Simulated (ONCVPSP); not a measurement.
**Configuration tests for hafnium (Hf) (ONCV)**

hafnium, optimised norm-conserving Vanderbilt (ONCV), made with ONCVPSP 4.0.1 (PBE, scalar-relativistic). Core [Kr] 4d10 4f14, reference 5s2 5p6 5d2 6s2. Waves: 5s+6s: rc 1.55 bohr, ncon 4, nbas 8, qcut 6.5 1/bohr, 2 projectors; 5p: rc 1.50 bohr, ncon 3, nbas 7, qcut 4.4 1/bohr, 1 projector; 5d: rc 2.35 bohr, ncon 3, nbas 8, qcut 6.3 1/bohr, 2 projectors, debl 2.8 Ha. Local part: polynomial inside 1.00 bohr (lpopt 5, dvloc0 4 Ha). Core correction: polynomial model core, fcfact 0.2.

Energies are relative to the spin-unpolarised reference configuration 5s2 5p6 5d2 6s2; without spin polarisation the order of configurations can differ from experiment. Not all tests gave a result: 1 of 4 tests not solved or not reliable.

| valence configuration | charge | ΔE all-electron (eV) | error AE − PS (meV) |
| --- | --- | --- | --- |
| 5s2 5p6 5d2 6s1 | +1 | 7.977 | -3.9 |
| 5s2 5p6 5d2 6s0 | +2 | 22.157 | -16 |
| 5s2 5p6 5d2.5 6s1.5 | 0 | 1.255 | -3.2 |

Levels in the configuration 5s2 5p6 5d2.5 6s1.5:

```tsv
level	all-electron (eV)	pseudo (eV)
5s	-66.263	-66.253
5p	-34.880	-34.867
5d	-2.298	-2.295
6s	-4.901	-4.902
```

Note: no bound ghost flagged; GHOST(+) flagged for s at 62.1 eV.

The ONCVPSP run behind this took 3.9 s (wall time) on one thread (processor not recorded).
